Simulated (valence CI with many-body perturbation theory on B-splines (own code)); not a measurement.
**Missing levels of Ra¹⁶⁺**

Level of theory: relativistic CI+MBPT: four valence electrons over a frozen Dirac-Fock core [Xe] 4f14, a basis of 7 s, 7 p, 8 d, 6 f, 4 g, 1 h functions for each j, with the one-electron correlation potential Σ1 (screened to all orders), the two-electron term Σ2, the three-electron term Σ3, Breit, model QED; selected single and double excitations, second order for the rest, scaled by the run's own slope (own B-spline code, finite nucleus).

No measured levels were compared; by estimate terms of the open shell hold to 2 to 4 % of their energy, and close levels can change places. Excitations out of the core, of the other parity, are not computed and may begin above about 65.9 eV (a cautious bound); beyond it only levels of the ground parity were kept, without lifetimes.

| Level | E (cm⁻¹) |
| --- | --- |
| (5d3/2^4) J=0 | 0.0 |
| (5d3/2^3 5d5/2) J=1 | ? |
| (5d3/2^3 5d5/2) J=2 | 60799 |
| (5d3/2^3 5d5/2) J=4 | 62518 |
| (5d3/2^3 5d5/2) J=3 | ? |
| (5d3/2^2 5d5/2^2) J=0 [a] | ? |
| (5d3/2^2 5d5/2^2) J=2 [a] | 104050 |
| (5d3/2^2 5d5/2^2) J=4 [a] | 104240 |
| (5d3/2^2 5d5/2^2) J=3 [a] | 106670 |
| (5d3/2^2 5d5/2^2) J=5 | 114440 |
| (5d3/2^2 5d5/2^2) J=1 | 118350 |
| (5d3/2^2 5d5/2^2) J=6 | ? |
| (5d3/2^2 5d5/2^2) J=3 [b] | 126350 |
| (5d3/2^2 5d5/2^2) J=4 [b] | ? |
| (5d3/2^2 5d5/2^2) J=2 [b] | 127780 |
| (5d3/2^2 5d5/2^2) J=2 [c] | 146680 |
| (5d3/2^2 5d5/2^2) J=4 [c] | 150110 |
| (5d3/2 5d5/2^3) J=3 [a] | ? |
| (5d3/2 5d5/2^3) J=4 [a] | 166540 |
| (5d3/2^2 5d5/2^2) J=2 [d] | 168100 |

Levels are named by their leading jj configuration (3d3/2^4 stands for four electrons in 3d with j = 3/2), which in mixed levels can hold well under half, so a name can repeat and another be missing. Letters in brackets count levels of one name in rising energy.

**Question.** The levels stand in rising order. What does the calculation give for the missing energies?

**Answer.** (5d3/2^3 5d5/2) J=1 42217; (5d3/2^3 5d5/2) J=3 67289; (5d3/2^2 5d5/2^2) J=0 [a] 99838; (5d3/2^2 5d5/2^2) J=6 120090; (5d3/2^2 5d5/2^2) J=4 [b] 126480; (5d3/2 5d5/2^3) J=3 [a] 165130.

Timing: the run behind this took 6 min on one thread of Intel Xeon at 2.3 GHz. The host was shared with other jobs.
